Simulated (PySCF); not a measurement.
# Distorted geometries of [Gd(C4H4)(OH)2]−

[Gd(C4H4)(OH)2]− (singlet in the valence; each metal's 4f electrons, 7 of them, lie in its core potential, out of spins and levels). PySCF 2.14.0, RKS r2SCAN, Gd lcecp-1-SVP with ECP53, C def2-SVP, H def2-SVP, O def2-SVP; non-relativistic Hamiltonian with scalar-relativistic core potentials where named; density fitting; no spin-orbit coupling. Relaxed geometry:

```xyz
13

Gd   -0.2227    0.0404   -0.3599
C     0.9405    0.5522    2.0379
C    -0.5007    0.8597    1.9693
C    -0.7682   -0.6279    1.9697
C     0.6897   -0.8419    2.0381
H     1.8476    1.1547    1.8706
H    -1.0706    1.6360    2.4979
H    -1.5732   -1.1568    2.4981
H     1.3297   -1.7231    1.8714
O     1.6321   -0.2910   -1.4290
H     2.5675   -0.4616   -1.2885
O    -1.9018    0.3333   -1.6589
H    -2.7145    0.4771   -2.1452
```

Problem. Order these distorted geometries by energy above the relaxed one, lowest first.
A.
```xyz
13

Gd   -0.0934   -0.0333   -0.2673
C     0.9395    0.2287    2.1745
C    -0.4979    0.7286    1.9090
C    -0.4201   -0.5326    2.0155
C     0.5726   -0.7207    2.1856
H     1.6892    1.1351    1.8979
H    -1.3667    1.9623    2.8117
H    -1.6650   -1.1369    2.2399
H     1.2413   -1.5877    1.8290
O     1.8188   -0.3147   -1.7254
H     2.5204   -0.5600   -1.2645
O    -1.8466    0.2803   -1.6766
H    -2.6365    0.5019   -2.2579
```
B.
```xyz
13

Gd   -0.2830   -0.0171   -0.3867
C     0.8744    0.5446    2.0758
C    -0.5306    0.8698    1.9488
C    -0.7527   -0.6134    1.9823
C     0.7374   -0.8469    2.0208
H     1.8340    1.1459    1.8890
H    -1.0720    1.6672    2.5128
H    -1.5344   -1.1534    2.5277
H     1.3619   -1.6969    1.8455
O     1.6602   -0.3044   -1.4663
H     2.5697   -0.4345   -1.2994
O    -1.9035    0.3341   -1.6653
H    -2.7060    0.4558   -2.1135
```
C.
```xyz
13

Gd   -0.1895    0.0789   -0.4039
C     0.9118    0.4540    2.1422
C    -0.4865    0.8467    1.9586
C    -0.8354   -0.6685    1.9569
C     0.6567   -0.7072    2.1953
H     1.9560    1.0626    1.7487
H    -1.1379    1.5974    2.2861
H    -1.5805   -1.1141    2.2313
H     1.3851   -1.6068    2.1906
O     1.8877   -0.3473   -1.6817
H     2.3519   -0.3235   -1.0877
O    -2.0248    0.2052   -1.5807
H    -2.6393    0.4737   -2.0843
```

Solution. B (0.32 eV), C (6.31 eV), A (22.22 eV).

Problem. Which forces (eV/Å) act in the one that lies 6.31 eV up?

Solution. 
```
Gd    0.23  -0.72  -0.27
C     5.39  17.79  -1.67
C    -0.68  -0.88  -2.30
C    10.87   6.86  -4.04
C    -2.20 -19.01   0.36
H    -2.55  -1.54   1.43
H    -0.82   1.69   1.03
H    -8.86  -5.51   3.92
H    -0.87   0.84  -0.12
O   -16.93  -0.25 -17.71
H    15.57   0.62  18.98
O     8.32  -3.00   6.41
H    -7.47   3.10  -6.02
```
Forces carry noise of the integration grid, about 0.01 to 0.03 eV/Å.

No frequency check is given that shows the relaxed geometry to be a minimum. An lcecp potential fixes the number of 4f electrons, so in runs with it no electron can move into or out of that shell.

Cost: 4 timed runs behind this (inputs of 13 atoms) took 24 s to 7.8 min of wall time each, on 4 threads of AMD EPYC (Zen 3). The hosts were shared, so the times are rough.
